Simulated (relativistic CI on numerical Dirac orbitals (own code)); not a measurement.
# Line list: Electric-dipole lines, Sg⁵⁶⁺

Method of calculation: Dirac-Coulomb-Breit CI, separate exchange-only KLI orbitals for each configuration, model QED (radiative potential, 1s self-energy scaled to tabulated hydrogen-like ionisation energies), unscaled Slater integrals (own radial code, finite nucleus).

Configuration list (outside the closed core [Ar] 3d10): 4s2.4p6.4d10.4f4, 4s2.4p6.4d9.4f5, 4s2.4p6.4d10.4f3.5s, 4s2.4p5.4d10.4f5, 4s2.4p6.4d10.4f3.5p, 4s2.4p6.4d10.4f2.5s2, 4s.4p6.4d10.4f5, 4s2.4p6.4d9.4f4.5s, 4s2.4p6.4d10.4f2.5s.5p, 4s2.4p6.4d10.4f3.5d, 4s2.4p6.4d9.4f3.5s2, 4s2.4p6.4d10.4f2.5s.5d, 4s2.4p6.4d10.4f2.5p2, 4s2.4p6.4d10.4f3.5f, 4p6.4d10.4f6, 4s2.4p6.4d10.4f2.5p.5d, 4s2.4p6.4d10.4f3.5g, 4s2.4p6.4d10.4f3.6s, 4s2.4p5.4d10.4f3.5s2, 4s2.4p6.4d10.4f3.6d. Levels of other configurations are missing.

```tsv
λ vac (Å)	Lower	Upper	A (s⁻¹)	gf	Branching (%)
26.584	4s2.4p6.4d10.4f4 3H_4 [1]	4s2.4p6.4d9.4f5 3G°_3 [364]	3.18e+11	2.36e-01	9.5
26.607	4s2.4p6.4d10.4f4 3H_4 [1]	4s2.4p6.4d9.4f5 3G°_3 [362]	1.43e+11	1.07e-01	7.1
26.699	4s2.4p6.4d10.4f4 3F_2 [2]	4s2.4p6.4d9.4f5 3G°_3 [396]	4.60e+11	3.44e-01	37.5
26.989	4s2.4p6.4d10.4f4 3F_2 [2]	4s2.4p6.4d9.4f5 3F°_3 [366]	1.49e+11	1.14e-01	48.4
27.000	4s2.4p6.4d10.4f4 3F_2 [2]	4s2.4p6.4d9.4f5 3G°_3 [364]	2.67e+12	2.04e+00	80.0
27.025	4s2.4p6.4d10.4f4 3F_2 [2]	4s2.4p6.4d9.4f5 3G°_3 [362]	1.39e+12	1.07e+00	69.4
27.132	4s2.4p6.4d10.4f4 3H_4 [1]	4s2.4p6.4d9.4f5 3G°_5 [310]	8.84e+10	1.07e-01	79.8
27.240	4s2.4p6.4d10.4f4 3H_4 [1]	4s2.4p6.4d9.4f5 3I°_5 [302]	3.52e+12	4.30e+00	99.3
27.257	4s2.4p6.4d10.4f4 3H_4 [1]	4s2.4p6.4d9.4f5 3H°_5 [298]	6.73e+11	8.25e-01	95.9
27.295	4s2.4p6.4d10.4f4 3H_4 [1]	4s2.4p6.4d9.4f5 3G°_5 [296]	2.28e+11	2.80e-01	92.2
27.301	4s2.4p6.4d10.4f4 3H_4 [1]	4s2.4p6.4d9.4f5 3H°_4 [295]	1.94e+11	1.95e-01	89.8
27.327	4s2.4p6.4d10.4f4 3H_4 [1]	4s2.4p6.4d9.4f5 3I°_5 [292]	3.92e+11	4.83e-01	95.7
27.331	4s2.4p6.4d10.4f4 3H_4 [1]	4s2.4p6.4d9.4f5 3H°_4 [291]	3.91e+11	3.94e-01	96.7
27.383	4s2.4p6.4d10.4f4 3H_4 [1]	4s2.4p6.4d9.4f5 3H°_4 [285]	1.40e+12	1.42e+00	97.9
27.444	4s2.4p6.4d10.4f4 3H_4 [1]	4s2.4p6.4d9.4f5 3F°_4 [274]	9.93e+10	1.01e-01	78.7
27.474	4s2.4p6.4d10.4f4 3H_4 [1]	4s2.4p6.4d9.4f5 3I°_5 [270]	2.17e+11	2.70e-01	87.9
27.507	4s2.4p6.4d10.4f4 3H_4 [1]	4s2.4p6.4d9.4f5 3H°_4 [267]	9.27e+11	9.46e-01	96.7
27.876	4s2.4p6.4d10.4f4 3F_2 [2]	4s2.4p6.4d9.4f5 3D°_1 [275]	1.43e+12	4.98e-01	85.5
27.887	4s2.4p6.4d10.4f4 5I_5 [4]	4s2.4p6.4d9.4f5 3G°_4 [398]	3.35e+11	3.51e-01	52.8
28.034	4s2.4p6.4d10.4f4 3F_2 [2]	4s2.4p6.4d9.4f5 3F°_2 [255]	2.70e+11	1.59e-01	92.4
28.083	4s2.4p6.4d10.4f4 3F_2 [2]	4s2.4p6.4d9.4f5 3F°_2 [249]	1.12e+12	6.60e-01	98.0
28.112	4s2.4p6.4d10.4f4 5I_5 [4]	4s2.4p6.4d9.4f5 3H°_5 [380]	2.44e+11	3.17e-01	59.9
28.115	4s2.4p6.4d10.4f4 5I_5 [4]	4s2.4p6.4d9.4f5 3H°_6 [379]	1.15e+11	1.77e-01	62.3
28.167	4s2.4p6.4d10.4f4 5I_5 [4]	4s2.4p6.4d9.4f5 3I°_5 [372]	1.49e+11	1.95e-01	41.0
28.179	4s2.4p6.4d10.4f4 5I_4 [5]	4s2.4p6.4d9.4f5 3G°_3 [396]	3.92e+11	3.26e-01	31.9
28.189	4s2.4p6.4d10.4f4 5I_5 [4]	4s2.4p6.4d9.4f5 3H°_6 [370]	1.62e+11	2.51e-01	76.6
28.273	4s2.4p6.4d10.4f4 5I_5 [4]	4s2.4p6.4d9.4f5 3K°_6 [363]	2.37e+11	3.70e-01	60.8
28.292	4s2.4p6.4d10.4f4 3H_4 [1]	4s2.4p6.4d9.4f5 3G°_3 [185]	1.26e+12	1.06e+00	89.7
28.292	4s2.4p6.4d10.4f4 5I_5 [4]	4s2.4p6.4d9.4f5 3I°_5 [360]	1.49e+11	1.96e-01	49.1
28.294	4s2.4p6.4d10.4f4 5I_5 [4]	4s2.4p6.4d9.4f5 3I°_6 [359]	4.51e+11	7.03e-01	75.1
28.376	4s2.4p6.4d10.4f4 5I_5 [4]	4s2.4p6.4d9.4f5 3H°_6 [350]	1.32e+11	2.08e-01	78.4
28.409	4s2.4p6.4d10.4f4 3F_2 [2]	4s2.4p6.4d9.4f5 3D°_2 [213]	3.38e+11	2.04e-01	98.4
28.430	4s2.4p6.4d10.4f4 5I_4 [5]	4s2.4p6.4d9.4f5 3I°_5 [372]	1.35e+11	1.80e-01	37.2
28.438	4s2.4p6.4d10.4f4 5I_5 [4]	4s2.4p6.4d9.4f5 3H°_4 [345]	4.55e+11	4.97e-01	54.9
28.500	4s2.4p6.4d10.4f4 3K_6 [7]	4s2.4p6.4d9.4f5 3I°_7 [383]	3.00e+11	5.47e-01	55.7
28.543	4s2.4p6.4d10.4f4 5I_4 [5]	4s2.4p6.4d9.4f5 3G°_3 [362]	2.80e+11	2.40e-01	14.0
28.561	4s2.4p6.4d10.4f4 3L_7 [8]	4s2.4p6.4d9.4f5 3I°_7 [383]	1.43e+11	2.63e-01	26.6
28.583	4s2.4p6.4d10.4f4 3K_6 [7]	4s2.4p6.4d9.4f5 3I°_7 [371]	2.68e+11	4.92e-01	53.9
28.606	4s2.4p6.4d10.4f4 3M_8 [10]	4s2.4p6.4d9.4f5 3L°_9 [382]	1.43e+11	3.32e-01	93.3
28.610	4s2.4p6.4d10.4f4 3L_7 [8]	4s2.4p6.4d9.4f5 3K°_8 [375]	2.69e+11	5.61e-01	61.6
28.631	4s2.4p6.4d10.4f4 3M_8 [10]	4s2.4p6.4d9.4f5 5K°_9 [378]	1.41e+11	3.29e-01	97.6
28.644	4s2.4p6.4d10.4f4 3L_7 [8]	4s2.4p6.4d9.4f5 3I°_7 [371]	1.32e+11	2.44e-01	26.6
28.651	4s2.4p6.4d10.4f4 3M_8 [10]	4s2.4p6.4d9.4f5 3K°_8 [375]	1.65e+11	3.45e-01	37.7
28.706	4s2.4p6.4d10.4f4 5I_4 [5]	4s2.4p6.4d9.4f5 3H°_4 [345]	1.38e+11	1.53e-01	16.6
28.764	4s2.4p6.4d10.4f4 3F_2 [2]	4s2.4p6.4d9.4f5 3G°_3 [185]	1.40e+11	1.22e-01	10.0
```

Terms are leading LS components. Brackets give the number of a level in order of energy, since labels repeat. The list gives strong lines, with weight on those to low levels, without lines whose two gauges differ by over a factor of 2.5, among the lowest 400 of 9864 levels, so that lines to higher ones, which can be the strongest, are missing. Levels whose partners in the same complex of configurations lie outside the list can be far off, and so can their lines. Rates are taken at the computed energies, electric ones in the length gauge.

At this charge energies of transitions that change n are usually good to better than 1 %, and those within a shell (Δn = 0) to a few per cent.

LS names give the leading component of a level, which can be under half, so a name can repeat, a term be missing and a line seem to break the LS rules.

Cost: the run behind this needed 12 s (wall time) on one thread (processor not recorded).
